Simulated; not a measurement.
`C=C([SeH])CN`. Total charge 0; spin multiplicity 1. Correlated methods include outer-core shells of Se, which these sets cover unevenly. Scalar relativity is left out up to krypton.

| atom | x (Å) | y (Å) | z (Å) |
| --- | --- | --- | --- |
| C1 | -1.097 | -1.447 | 0.669 |
| C2 | -0.137 | -0.533 | 0.584 |
| Se3 | 1.494 | -0.724 | 1.552 |
| C4 | -0.295 | 0.735 | -0.204 |
| N5 | 0.834 | 0.972 | -1.087 |
| H6 | -0.988 | -2.354 | 1.252 |
| H7 | -2.040 | -1.297 | 0.153 |
| H8 | 2.197 | 0.190 | 0.638 |
| H9 | -1.264 | 0.683 | -0.721 |
| H10 | -0.344 | 1.575 | 0.498 |
| H11 | 0.846 | 0.303 | -1.847 |
| H12 | 0.794 | 1.899 | -1.487 |

**Question.** Give the diagnostics of a CCSD(T)/def2-TZVPP run (frozen core, the Gaussian-basis code of the program). (An estimate is asked.)

**Answer.** The program gave: T1 = 0.0102, largest single amplitude 0.014, largest double 0.025, (T) share of the correlation energy 4.1 %, 9 CCSD cycles. The RHF solution is stable towards an unrestricted one. T1 lies under the customary mark of 0.02 for closed shells.
